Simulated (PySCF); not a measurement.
The vertical singlet excitations below were computed for one of the candidates. Theory: TDDFT wB97X-D/def2-SVPD, vertical, gas phase, core orbitals frozen in the response (PySCF 2.14.0, density-fitted response routines). Geometries: GFN2-xTB, one conformer each.

| state | ν̃ (cm⁻¹) | f | main configurations (H = HOMO, L = LUMO) |
| --- | --- | --- | --- |
| S1 | 49040 | 0.0004 | H→L (95%) |
| S2 | 64720 | 0.315 | H-1→L (92%) |
| S3 | 65830 | 0.031 | H-2→L (56%), H→L+1 (25%) |
| S4 | 66600 | 0.0077 | H-3→L (95%) |
| S5 | 67540 | 0.146 | H→L+1 (54%), H-2→L (32%) |
| S6 | 70740 | 0.018 | H-2→L+1 (82%) |
| S7 | 71480 | 0.0023 | H-1→L+1 (45%), H-1→L+2 (40%) |
| S8 | 72040 | 0.0013 | H-4→L (85%) |

Orbital energies (eV): HOMO-3 -10.93, HOMO-2 -10.72, HOMO-1 -10.57, HOMO -10.03, LUMO 2.06, LUMO+1 2.38, LUMO+2 2.82.

Question: Which candidate is it? All have the formula C5H8O2.
A. `C(C(OC)=C)(C)=O`
B. `COC(=O)C1CC1`
C. `CC(=O)CC(C)=O`

Answer: B. Its S1, at 6.08 eV, is the highest among the candidates; the nearest of the others has S1 at 4.31 eV. S1 is HOMO→LUMO (95%). Löwdin shares by element: HOMO oxygen 76%, carbon 18% or more; LUMO carbon 41% or more, oxygen 39% (atoms not listed hold the other 20%). At the same level the other candidates give, for their lowest levels:
- `C=C(OC)C(C)=O`: 4.02 eV (f 0.000); 5.26 eV (f 0.137); 7.04 eV (f 0.047); 7.62 eV (f 0.000); 7.67 eV (f 0.036); T1 3.40 eV; HOMO -9.01, LUMO 0.34 eV
- `CC(=O)CC(C)=O`: 4.31 eV (f 0.007); 4.50 eV (f 0.000); 6.52 eV (f 0.000); 7.06 eV (f 0.089); 7.57 eV (f 0.099); T1 3.76 eV; HOMO -9.40, LUMO 0.43 eV

The values belong to the conformer `[CH3:1][O:2][C:3](=[O:4])[CH:5]1[CH2:6][CH2:7]1`: C1–O2–C3–O4 0°, O2–C3–C5–C6 -146°.
Triplets come from the Tamm–Dancoff approximation.

Run times: 3 timed runs behind this (TDDFT wB97X-D/def2-SVPD; inputs of 15 atoms) took 32 to 48 s of wall time each, on one thread (processor not recorded).
